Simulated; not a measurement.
All-electron atom: the cobalt ion Co7+ in [Ar] 3d2 (the NIST ground configuration).

All-electron calculation, non-relativistic Kohn-Sham, LB94 model potential, spin-polarised, spherical densities, point nucleus; open shells are filled with parallel spins first. Program: a radial shooting solver on a logarithmic mesh with Libxc functionals.

Energy parts (eV):
part                  energy
kinetic            37295.560
electron-nucleus  -85756.653
Hartree            12747.075
(The LB94 potential has no energy functional, so no total or exchange-correlation energy is given.)

Orbitals (lengths in bohr, moments of r in powers of bohr; r(90%) holds 90 % of the orbital's charge):
| orbital | occ. | eigenvalue (eV) | r(90%) | <r^4> | <r> |
|---|---|---|---|---|---|
| 1s up | 1 | -7744.433 | 0.101 | 0.00004749 | 0.05678 |
| 1s down | 1 | -7744.471 | 0.101 | 0.00004750 | 0.05679 |
| 2s up | 1 | -1064.934 | 0.398 | 0.01052 | 0.2576 |
| 2s down | 1 | -1065.423 | 0.397 | 0.01048 | 0.2575 |
| 2p up | 3 | -948.9298 | 0.367 | 0.007713 | 0.2250 |
| 2p down | 3 | -949.3533 | 0.367 | 0.007678 | 0.2249 |
| 3s up | 1 | -249.9348 | 1.09 | 0.6019 | 0.7394 |
| 3s down | 1 | -247.1058 | 1.10 | 0.6113 | 0.7417 |
| 3p up | 3 | -214.4032 | 1.13 | 0.6870 | 0.7495 |
| 3p down | 3 | -211.6683 | 1.14 | 0.7008 | 0.7524 |
| 3d up | 2 | -155.9018 | 1.19 | 0.8402 | 0.7469 |
| 3d down | 0 | -153.5340 | 1.20 | 0.8648 | 0.7502 |

The highest occupied level is 3d up at -155.90 eV. The electron density at the nucleus is 1.34e+04 e/bohr^3. The spin density at the nucleus is 0.4300 e/bohr^3 (1s 0.0585, 2s -0.3130, 3s 0.6845), a Fermi contact field of 22.5 T. For comparison, the ionisation energy in NIST's Atomic Spectra Database is 158 eV (semi-empirical). In exact Kohn-Sham theory the highest level is minus the ionisation energy, but local and semilocal functionals leave it too shallow, through self-interaction and a potential that decays too fast; potentials with the right tail come closer. The density falls to 0.001 e/bohr^3 at r = 2.04 bohr. Spin moment in Bohr magnetons: 2. Summed over all electrons, <r^2> = 7.057 bohr^2, which gives a Langevin (diamagnetic) susceptibility term of -5.59 x 10^-6 cm^3/mol.

Run time: the run behind this needed 0.15 s of wall time on one thread (processor not recorded).
